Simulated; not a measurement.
`NC/C(O)=C\F` + `[OH][SbH2]` → `NC[O][SbH2]` + `O/C=C\F`  (substitution at a C–C bond)

Isolated molecules relaxed with PBE0-D4/def2-TZVP; ΔE leaves out vibrations. CBS: MP2 limit from def2 TZ/QZ plus the TZ coupled-cluster correction, frozen cores. Double bonds are as drawn, so ΔE can hold a change between cis and trans. Functionals use def2-TZVPP. B3LYP here is the variant with VWN-RPA as its local correlation; programs differ in this. def2 core potentials past Kr. For Sb outer-core shells are correlated without core-valence functions, which leaves a few kJ/mol of doubt a bond. Each species was taken in one conformer, which may not be the lowest.

```tsv
level	ΔE (kJ/mol)	difference from CCSD(T)/CBS
PBE-D4	29.3	-1.8
r2SCAN-D4	29.6	-1.5
PBE0-D4	32.2	1.1
B3LYP-D4	26.3	-4.8
ωB97X-V	30.5	-0.6
ωB97M-V	31.7	0.6
B2PLYP	29.9	-1.2
PBE	30.5	-0.6
r2SCAN	29.6	-1.5
PBE0	33.2	2.1
B3LYP	28.7	-2.4
HF/def2-TZVPP	23.9	-7.2
MP2/def2-TZVPP	34.5	3.4
SCS-MP2/def2-TZVPP	30.7	-0.4
CCSD/def2-TZVPP	31.7	0.6
CCSD(T)/def2-TZVPP	31.8	0.7
HF/def2-QZVPP	23.3	-7.8
MP2/def2-QZVPP	33.8	2.7
SCS-MP2/def2-QZVPP	30.5	-0.6
HF/CBS(def2)	23.2	-7.9
MP2/CBS(def2)	33.8	2.7
CCSD/CBS(def2)	31.0	-0.1
CCSD(T)/CBS	31.1	0
```

Largest T1 diagnostic among the species: 0.014.

In def2-TZVPP, CCSD(T) changes the Hartree–Fock value by +7.9 kJ/mol (the triples alone add +0.1 kJ/mol) and MP2 changes it by +10.5 kJ/mol.

CCSD(T)/CBS has its own doubt, a few kJ/mol and more with outer-core shells, so smaller differences from it don't rank the levels.

Wall-clock times of runs on species here (5 to 12 atoms): PBE-D4/def2-TZVPP single point (4 runs), 1.2 to 3 s each; r2SCAN-D4/def2-TZVPP single point (4 runs), 2.4 to 4.9 s each; MP2/def2-QZVPP single point (4 runs), 4.6 to 25 s each; CCSD(T)/def2-TZVPP single point (4 runs), 12 s to 4.6 min each. They ran on 2 to 4 threads of Arm Neoverse V1 or Arm Neoverse V2. The hosts were shared, so the times are rough. The program was a development build.
